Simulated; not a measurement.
Reactions of C2H5BO (`BOC=C`).

Program: an electronic-structure code. Geometries: PBE0-D4/def2-TZVP. ΔE: electronic, gas phase. CCSD(T)/CBS adds triple-zeta CCSD(T) − MP2 to the extrapolated MP2 energy (def2 sets, frozen cores). This one scheme is used for every species, atoms too. No spin–orbit coupling; open shells (•) take unrestricted orbitals. Spin–orbit coupling would lower the free atoms: a little for B, C, O. Each species was taken in one conformer, which may not be the lowest. Close contacts that the SMILES don't draw, and that count in the energies: O···B 1.75 Å in `BC(C)=O`.

**Question.** Order these by ΔE at CCSD(T)/CBS, lowest first. (Estimate.)
A. `BOC=C` → `B1CCO1`
B. `BOC=C` → `CC1BO1`
C. `BOC=C` + `CCOC(F)F` → `BCOC(F)F` + `C=COC`
D. `BOC=C` + `C=CCO` → `C=CCOC=C` + `BO`
E. `BOC=C` → `B/C=C/O`
F. `BOC=C` + `C#CCCCl` → `BCCCl` + `C#COC=C`
G. `BOC=C` → B• + 2 C• + 5 H• + O•
H. `BOC=C` → `BC(C)=O`

**Answer.** A (-7.0 kcal/mol), D (-4.4 kcal/mol), B (+6.5 kcal/mol), E (+20.1 kcal/mol), H (+23.6 kcal/mol), C (+46.3 kcal/mol), F (+51.7 kcal/mol), G (+868.1 kcal/mol).

Largest T1 diagnostic: 0.017, for `BC(C)=O`.

Wall-clock times of runs on species here (5 to 14 atoms): PBE0-D4/def2-TZVP relaxation (14 runs), 3.9 to 36 s each; PBE0-D4/def2-TZVP vibrational analysis (11 runs), 13 s to 3.2 min each. They ran on 2 to 4 threads of various AMD EPYC, Arm Neoverse and Intel Xeon processors (where recorded). Some hosts were shared, so the times are rough. The program was a development build.
